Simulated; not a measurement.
# Molecular dynamics of B₂ClF₄H

Input:

```yaml
crystal:
  periodic: [false, false, false]
  atoms:
    - { symbol: B, position_ang: [-0.5593, -1.0647, 0.2306] }
    - { symbol: Cl, position_ang: [1.5719, -0.7289, -0.0062] }
    - { symbol: F, position_ang: [-1.0031, -1.7722, -0.7698] }
    - { symbol: F, position_ang: [-0.8211, -1.3778, 1.4693] }
    - { symbol: B, position_ang: [0.4491, 1.115, -0.2296] }
    - { symbol: H, position_ang: [-0.8673, 0.4002, -0.003] }
    - { symbol: F, position_ang: [0.5253, 1.5216, -1.4662] }
    - { symbol: F, position_ang: [0.7045, 1.9069, 0.7749] }
magnetization:
  spin_polarized: true
basis:
  gaussian: { orbitals: STO-3G }
hamiltonian:
  xc: r2scan
  dispersion: d4
md:
  timestep: 0.5
  n_steps: 150
  ensemble: nve
  temperature: 1000.0
  initial_velocities: maxwell_boltzmann
  seed: 434674
```

Run as:

```bash
$ dft run input.yaml --threads 1 --pin off --max-ram 2048MiB --backend cpu --events-out ev --progress --plain --runs-dir out
```

It starts from a rough guess of a transition structure, not a stationary point.

Output, in part (step lines, the closing report, with atoms numbered from 0):

```
md step     0: t =     0.00 fs  T =  1000.0 K  F+E_penalty+E_count = -24451.09607319 eV  E_kin = 0.775560 eV  conserved = -24450.32051320 eV  (24 SCF iters)
[... lines left out ...]
Total energy: -24451.33932966 eV, -898.5701466520 hartree
Atom 0 at    -1.699311    -1.368594     0.402406 Å, force    -3.236122     2.286462    -1.180722 eV/Å
Atom 1 at     1.978636    -0.445938     0.038054 Å, force    -0.307449    -0.038768    -0.438593 eV/Å
Atom 2 at    -1.149525    -1.590991    -0.767255 Å, force    -0.270250    -0.078082    -1.103912 eV/Å
Atom 3 at    -1.004011    -1.641778     1.421351 Å, force     2.112930    -1.136742     3.319019 eV/Å
Atom 4 at     0.956939     1.004983    -0.321672 Å, force    -0.888479     3.651832     0.748703 eV/Å
Atom 5 at    -2.782610    -0.764142     0.632263 Å, force     1.397139    -1.066955    -1.024751 eV/Å
Atom 6 at     0.392161     1.335007    -1.531151 Å, force     1.225672    -1.153414     2.515374 eV/Å
Atom 7 at     0.869351     1.945561     0.723606 Å, force    -0.033441    -2.464332    -2.835119 eV/Å
Dipole moment:    -0.170451     0.202597    -0.103894 e Å
```

The steps, from the saved trajectory:

```csv
time (fs),T (K),potential energy less start (eV),conserved less start (meV/atom)
0,1000,0.000,0.00
2.5,889,0.086,-0.01
5,673,0.254,0.05
7.5,692,0.239,0.09
10,968,0.024,-0.12
12.5,889,0.087,0.02
15,802,0.154,0.06
17.5,847,0.118,-0.06
20,682,0.247,0.05
22.5,880,0.093,0.04
25,1377,-0.293,-0.11
27.5,1519,-0.402,0.02
30,1649,-0.505,-0.20
32.5,1220,-0.170,0.09
35,1230,-0.179,-0.07
37.5,1468,-0.364,-0.08
40,1493,-0.382,0.00
42.5,1509,-0.397,-0.23
45,1152,-0.115,0.29
47.5,1492,-0.383,-0.22
50,1573,-0.444,0.02
52.5,1720,-0.559,-0.09
55,1573,-0.446,-0.14
57.5,1302,-0.234,0.03
60,1268,-0.209,-0.06
62.5,1118,-0.091,0.13
65,1363,-0.283,-0.19
67.5,1216,-0.166,0.17
70,1367,-0.286,-0.24
72.5,1176,-0.136,0.11
75,1314,-0.243,0.05
```

The run went to its last step. The conserved energy stayed within 0.33 meV per atom of its start (net change 0.05 meV per atom), so the integration is sound. The kinetic energy rose, since the run started high on the potential surface and went downhill. It ends in pieces (BClF2 + BF2H), so much of that is their flight and rotation, not heat. A run of 0.075 ps of so small a system gives no equilibrium averages. The orbitals were unrestricted but ended closed-shell. Limits of this set-up: minimal basis.

The planned step would form B1–H6, Cl2–B5 and break B1–Cl2, B5–H6. These pairs go: B1–H6 1.52 → 1.26 Å, Cl2–B5 2.17 → 1.81 Å, B1–Cl2 2.17 → 3.81 Å, B5–H6 1.51 → 4.25 Å. In the last frame they stand as after the step (other bonds may differ from the relaxed reactants and products). It ends as BClF2 + BF2H. Pairs count as bonded within 1.25 times the sum of covalent radii (0.12 Å more for H–H).

Last frame:

```xyz
8
Properties=species:S:1:pos:R:3
B -1.699 -1.369 0.402
Cl 1.979 -0.446 0.038
F -1.149 -1.591 -0.767
F -1.004 -1.642 1.421
B 0.957 1.005 -0.322
H -2.783 -0.764 0.632
F 0.392 1.335 -1.531
F 0.869 1.946 0.724
```

Time of the run: 14 min on 1 thread of Intel(R) Xeon(R) Platinum 8259CL CPU @ 2.50GHz (Skylake/Cascade Lake), with other jobs on the host, peak memory 0.19 GiB.
